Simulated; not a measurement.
Series CuX(THT): binding per atom (eV) at several levels, gas phase, relaxed structures. Binding counts from free atoms in the multiplicity of their measured ground term, without zero-point energy. Singlets are spin-restricted. Names give formal oxidation states. A dash marks a value that wasn't run or was left out as unsound. The structures are stationary points that may keep the symmetry of their start. Correlated methods freeze inner cores and use unrestricted references for open shells.

| species | state | geometry | PBE-D4/def2-SVP | PBE-D4/def2-TZVP | PBE0-D4/def2-SVP | PBE0-D4/def2-TZVP | MP2/def2-TZVP | CCSD(T)/def2-SVP |
| --- | --- | --- | --- | --- | --- | --- | --- | --- |
| Cu(THT)F (C4H8CuFS) | singlet | PBE-D4/def2-SVP | 4.11 | 4.06 | 4.01 | 3.97 | 3.89 | 3.77 |
| Cu(THT)(SH) (C4H9CuS2) | singlet | B3LYP-D4/def2-SVP | 3.99 | 3.94 | 3.92 | 3.88 | 3.76 | 3.66 |
| Cu(THT)(CN) (C5H8CuNS) | singlet | PBE-D4/def2-SVP | 4.39 | 4.33 | 4.28 | 4.22 | 4.15 | 4.01 |
| Cu(THT)(NH2) (C4H10CuNS) | singlet | PBE0-D4/def2-SVP | 3.98 | 3.95 | 3.90 | 3.86 | 3.76 | 3.64 |
| Cu(THT)(vinyl) (C6H11CuS) | singlet | PBE-D4/def2-SVP | 4.20 | 4.14 | 4.12 | 4.07 | 3.96 | – |
| Cu(THT)(OtBu) (C8H17CuOS) | singlet | PBE-D4/def2-SVP | 4.21 | 4.15 | 4.14 | 4.08 | 3.98 | 3.90 |

Cost: 74 timed runs behind this (inputs of 15 to 28 atoms) took 2.2 s to 2.2 min of wall time each (median 9.8 s), on 2 to 4 threads of various AMD EPYC, Arm Neoverse and Intel Xeon processors, plus one NVIDIA H100 GPU for 13 of the runs. The hosts and some GPUs were shared, and the program was a development build.
